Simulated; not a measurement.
Reaction (redistribution): `[PH2][GaH2]` + `O=C(O)O[SiH3]` → `O=[C](O)[GaH2]` + `[SiH3]OP`

Isolated molecules relaxed with PBE0-D4/def2-TZVP; ΔE leaves out vibrations. CBS: MP2 limit from def2 TZ/QZ plus the TZ coupled-cluster correction, frozen cores. DFT in def2-TZVPP. B3LYP here is the variant with VWN-RPA as its local correlation; programs differ in this. For Ga outer-core shells are correlated without core-valence functions, which leaves a few kJ/mol of doubt a bond. Scalar relativity is left out up to krypton. One conformer a species, not always the lowest.

```json
{"level": "CAM-B3LYP-D4", "ΔE (kJ/mol)": "66.3"}
{"level": "B3LYP", "ΔE (kJ/mol)": "65.0"}
{"level": "CCSD/def2-SVP", "ΔE (kJ/mol)": "101.0"}
{"level": "HF/CBS(def2)", "ΔE (kJ/mol)": "70.3"}
```

Question: What does CCSD(T)/CBS give? (Estimate.)

Answer: The calculation gave: +67.6 kJ/mol. The listed levels differ from it by -1.3, -2.6, 33.4, 2.7 kJ/mol.

Largest T1 diagnostic among the species: 0.017.

From r2SCAN to r2SCAN0 (25 % exact exchange), in def2-TZVPP and without D4, ΔE moves by +5.1 kJ/mol. Leaving LDA and LC-ωPBE aside and taking each functional with its dispersion term where it has one, the values, not all of them listed here, spread over 31.8 kJ/mol, from BLYP-D4 to r2SCAN0-D4. LDA lies +15.9 kJ/mol from PBE without D4. At CCSD(T), def2-SVP lies +33.8 kJ/mol from the extrapolated value and def2-TZVPP +4.7 kJ/mol.

CCSD(T)/CBS has its own doubt, a few kJ/mol and more with outer-core shells, so smaller differences from it don't rank the levels.

Wall times of runs on species here (6 to 9 atoms): BLYP-D4/def2-TZVPP single point (4 runs), 1.5 to 3.9 s each; CAM-B3LYP-D4/def2-TZVPP single point (4 runs), 2.4 to 5 s each; r2SCAN0-D4/def2-TZVPP single point (4 runs), 3.3 to 7.5 s each; PBE0-D4/def2-TZVP vibrational analysis (4 runs), 58 s to 2.8 min each. They ran on 2 threads of various AMD EPYC, Arm Neoverse and Intel Xeon processors. The hosts were shared with other jobs. The program was a development build.
